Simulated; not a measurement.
Reactions of `NB(F)[SiH3]`.

Isolated molecules relaxed with PBE0-D4/def2-TZVP; ΔE leaves out vibrations. CCSD(T)/CBS adds triple-zeta CCSD(T) − MP2 to the extrapolated MP2 energy (def2 sets, frozen cores). This one scheme is used for every species. Functionals use def2-TZVPP. B3LYP here is the variant with VWN-RPA as its local correlation; programs differ in this. Elements past krypton have def2 core potentials. For Br, Ge, In outer-core shells are correlated without core-valence functions, which leaves a few kJ/mol of doubt a bond. Scalar relativity is left out up to krypton. Each species was taken in one conformer, which may not be the lowest.

```tsv
reaction	CCSD(T)/CBS(def2) (kJ/mol)
`NB(F)[SiH3]` + `BC` → `BCB(N)[SiH3]` + H–F	110
`NB(F)[SiH3]` + H₂ → `NBF` + SiH₄	-43
`NB(F)[SiH3]` → `NBF` + `[SiH2]`	?
`NB(F)[SiH3]` + `[OH][In]([OH])[Cl]` → `[OH][In]([Cl])[O][SiH3]` + `NBF`	-122
`NB(F)[SiH3]` → `B[SiH](N)F`	83
`NB(F)[SiH3]` + `C=C[SiH2]Br` → `FB([SiH3])Br` + `C=C[SiH2]N`	96
`NB(F)[SiH3]` + BH₃ → `BB(N)[SiH3]` + H–F	136
`NB(F)[SiH3]` + `[OH][GeH]([OH])[OH]` → `[OH][Ge]([OH])([OH])[SiH3]` + `NBF`	?
`NB(F)[SiH3]` + `CBC=O` → `O=CB(F)[SiH3]` + `CBN`	1
`NB(F)[SiH3]` + `FC[SiH2]F` → `NB(F)F` + `F[SiH2]C[SiH3]`	?
```

Fill in the missing values. (Best estimate.)

Computed: `NB(F)[SiH3]` → `NBF` + `[SiH2]`: +213.2 kJ/mol; `NB(F)[SiH3]` + `[OH][GeH]([OH])[OH]` → `[OH][Ge]([OH])([OH])[SiH3]` + `NBF`: -38.9 kJ/mol; `NB(F)[SiH3]` + `FC[SiH2]F` → `NB(F)F` + `F[SiH2]C[SiH3]`: -285.9 kJ/mol.

Largest T1 diagnostic: 0.016, for `[OH][In]([OH])[Cl]`.

Wall times of runs on species here (2 to 14 atoms): PBE0-D4/def2-TZVPP single point (24 runs), 0.05 to 7 s each; PBE0-D4/def2-TZVP vibrational analysis (21 runs), 0.15 s to 5.3 min each. They ran on 2 to 4 threads of various AMD EPYC, Arm Neoverse and Intel Xeon processors (where recorded). Some hosts were shared with other jobs. The program was a development build.
